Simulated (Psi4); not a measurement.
Here is a job for Psi4.
```
memory 2 GB

molecule {
0 2
  C    -0.01104778    1.15299217    0.29268087
  C     0.00606920   -1.07161673    0.36284337
  C     0.77792320    0.05175663   -0.24703001
  C    -0.77530873    0.03948149   -0.25730269
  H    -0.01656875    2.16285392   -0.07926104
  H    -0.00045853   -1.14950133    1.44290558
  H     0.01698984   -2.03272552   -0.13990186
  H     1.48440418    0.00352078   -1.05567554
  H    -1.47018212   -0.01982922   -1.07521641
}

set basis aug-cc-pvdz
set reference uks

energy('r2scan')
print_variables()
```

Q: What is the computed number of basis functions (R2SCAN/aug-cc-pVDZ (Psi4))?

A: 137

Q: What is the computed total energy (R2SCAN/aug-cc-pVDZ)?

A: -155.2046 Eh

Q: What is the nuclear repulsion energy at this geometry?

A: 108.8980 Eh

It depends only on the nuclei and their positions, not on the functional or basis set. The total energy belongs to the state on which the SCF converged, which isn't shown to be the lowest.

Q: Roughly what does it cost on one core?

A: roughly 70 core-seconds.
